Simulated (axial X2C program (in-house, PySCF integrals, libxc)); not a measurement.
## At⁺: configurations by level of theory

Calculated with an in-house all-electron X2C program for linear molecules (integrals from PySCF), basis dyall-cv3z (cores contracted in-house), spin-free (one-electron X2C) and two-component (2c, atomic mean-field Coulomb and Gaunt terms). Energies in eV from the lowest row of each column (rows without correlated energies are left out; n/a marks j-coupled starts, which PBE0 does not hold); electrons by l are Mulliken totals of the Hartree–Fock solution, and PBE0 can relax to another configuration under the same block occupation. Coupled cluster uses truncated natural virtuals with an MP2 remainder. Frozen shells in the correlated columns: 5 s, 4 p, 2 d, 1 f.

Spin-free determinants:

| electrons by l | M_S, M_L | HF | MP2 | CCSD(T) | PBE0 |
| --- | --- | --- | --- | --- | --- |
| s12 p28 d30 f14 | 1, 0 | 0.00 | 0.02 | 0.00 | 0.00 |
| s12 p28 d30 f14 | 1, 1 | 0.11 | 0.00 | 0.00 | 0.05 |
| s12 p28 d30 f14 | 0, 1 | 0.62 | 0.61 | 0.40 | 0.42 |

Two-component determinants:

```json
{"electrons by l": "s12 p28 d30 f14", "2M_J": "4", "HF": "0.07", "MP2": "0.00", "CCSD(T)": "0.00", "PBE0": "0.01"}
{"electrons by l": "s12 p28 d30 f14", "2M_J": "2", "HF": "0.00", "MP2": "0.09", "CCSD(T)": "0.02", "PBE0": "0.00"}
```

Ground level as tabulated from the NIST Atomic Spectra Database (leading term): 2S+1 = 3, L = 1, J = 2.

Spin-free rows of one term, and 2c rows of one J level, should be degenerate; broken spherical symmetry, the missing current term of PBE0 and determinants that mix terms or J levels spread them. The search is wide but not exhaustive and can miss a configuration; gaps between s and d configurations can be off by some tenths of an eV with this basis and core.

The run took 70 s on 1 thread of Arm Neoverse V2, on a shared host.
